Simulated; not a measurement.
Frontier orbitals of C2H9AlOSi.

```tsv
atom	x (Å)	y (Å)	z (Å)
C1	-1.534	-0.216	1.052
C2	-0.413	0.601	0.487
Al3	-0.368	1.485	-1.254
O4	0.319	-0.204	-0.604
Si5	1.694	-1.076	-0.254
H6	-2.065	0.395	1.788
H7	-1.195	-1.125	1.561
H8	-2.253	-0.499	0.280
H9	0.337	0.868	1.237
H10	-1.586	1.258	-2.244
H11	0.832	2.475	-1.571
H12	2.719	-0.172	0.325
H13	2.161	-1.660	-1.531
H14	1.351	-2.132	0.729
```

Charge 0, multiplicity 1. The bonds changed during the relaxation, so this is another structure than the one it started from. The geometry is a stationary point of PBE0-D4/def2-TZVP. It is one conformer, not always the lowest. Basis def2-TZVPP.

Orbital energies of one run (eV). Highest occupied ones, from the top: -6.18, -6.96, -8.16, -8.61, -9.12, -9.35, -9.82, -10.36, -11.26, -11.84, -12.28, -14.46, -16.24, -19.68. Empty: -0.97, -0.14, 0.72, 0.89, 1.01, 1.36.

Task: Which functional gave them?
A. ωB97X-V
B. r2SCAN0
C. r2SCAN
D. B3LYP

Result: C. HOMO energies: r2SCAN -6.18, r2SCAN0 -7.35, ωB97X-V -9.57, B3LYP -6.99 eV.

B3LYP here is the variant with VWN-RPA as its local correlation; programs differ in this.

Wall-clock times of runs on this molecule (14 atoms): PBE0-D4/def2-TZVPP single point, 4.2 s; wB97X-V/def2-TZVPP single point, 12 s; PBE0-D4/def2-TZVP relaxation, 52 s; PBE0-D4/def2-TZVP vibrational analysis, 4.4 min. They ran on 4 threads of Arm Neoverse V1. The hosts were shared with other jobs. The program was a development build.
